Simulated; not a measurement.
All-electron atom: the rutherfordium ion Rf+ in [Rn] 5f14 6d2 7s1 (not the ground configuration).

Calculated with a radial shooting solver on a logarithmic mesh with Libxc functionals: scalar-relativistic Kohn-Sham, r2SCAN, spin-polarised, spherical densities, finite nucleus; open shells are filled with parallel spins first (spin-orbit coupling, left out, can overturn this in heavy ions); meta-GGA in the generalised Kohn-Sham scheme; Fermi nuclear charge, rms radius 5.95 fm (estimated from 0.836 A^(1/3) + 0.57 fm).

Energy parts (eV):
part                       energy
total                 -1046695.90
kinetic                1309232.85
electron-nucleus      -2720987.65
Hartree                 381180.59
exchange-correlation    -16121.69

Orbitals (lengths in bohr, moments of r in powers of bohr; <r^-3> diverges for s and p1/2; r(max) is where P^2 peaks):
| orbital | occ. | eigenvalue (eV) | r(max) | <r^-3> |
|---|---|---|---|---|
| 1s up | 1 | -157815.6 | 0.006350 | - |
| 1s down | 1 | -157815.6 | 0.006350 | - |
| 2s up | 1 | -31059.06 | 0.03946 | - |
| 2s down | 1 | -31059.01 | 0.03946 | - |
| 2p up | 3 | -24471.08 | 0.03520 | 81720 |
| 2p down | 3 | -24471.03 | 0.03520 | 81720 |
| 3s down | 1 | -8161.918 | 0.1129 | - |
| 3s up | 1 | -8161.914 | 0.1129 | - |
| 3p down | 3 | -6377.141 | 0.1190 | 20870 |
| 3p up | 3 | -6377.137 | 0.1190 | 20870 |
| 3d up | 5 | -5113.737 | 0.09809 | 2027 |
| 3d down | 5 | -5113.718 | 0.09809 | 2027 |
| 4s up | 1 | -2238.586 | 0.2502 | - |
| 4s down | 1 | -2238.553 | 0.2502 | - |
| 4p up | 3 | -1657.561 | 0.2737 | 5853 |
| 4p down | 3 | -1657.532 | 0.2737 | 5852 |
| 4d up | 5 | -1173.646 | 0.2762 | 530.8 |
| 4d down | 5 | -1173.609 | 0.2762 | 530.8 |
| 4f up | 7 | -697.8760 | 0.2353 | 123.2 |
| 4f down | 7 | -697.8449 | 0.2353 | 123.2 |
| 5s up | 1 | -536.3627 | 0.5064 | - |
| 5s down | 1 | -536.2853 | 0.5064 | - |
| 5p up | 3 | -349.0832 | 0.5701 | 1540 |
| 5p down | 3 | -349.0318 | 0.5701 | 1539 |
| 5d up | 5 | -179.6984 | 0.6317 | 119.7 |
| 5d down | 5 | -179.6558 | 0.6317 | 119.6 |
| 6s up | 1 | -85.7181 | 1.050 | - |
| 6s down | 1 | -85.3832 | 1.049 | - |
| 6p up | 3 | -41.7707 | 1.286 | 235.3 |
| 6p down | 3 | -40.7343 | 1.279 | 244.6 |
| 5f up | 7 | -24.8524 | 0.7402 | 16.33 |
| 5f down | 7 | -24.5924 | 0.7396 | 16.51 |
| 7s up | 1 | -12.9172 | 2.675 | - |
| 7s down | 0 | -9.4961 | 2.698 | - |
| 6d up | 2 | -9.3104 | 1.915 | 6.870 |
| 6d down | 0 | -6.7294 | 1.830 | 7.590 |

The highest occupied level is 6d up at -9.310 eV. The configuration is held as typed, so some empty levels lie below it. The electron density at the nucleus is 1.95e+07 e/bohr^3 (large components only). The spin density at the nucleus is 568.0 e/bohr^3 (1s 2.8, 2s -2.0, 3s 2.3, 4s 2.2, 5s 2.9, 6s -51.5, 7s 611.3). The density falls to 0.001 e/bohr^3 at r = 4.44 bohr.

Time and hardware: the calculation behind this took 0.46 s on one thread (processor not recorded).
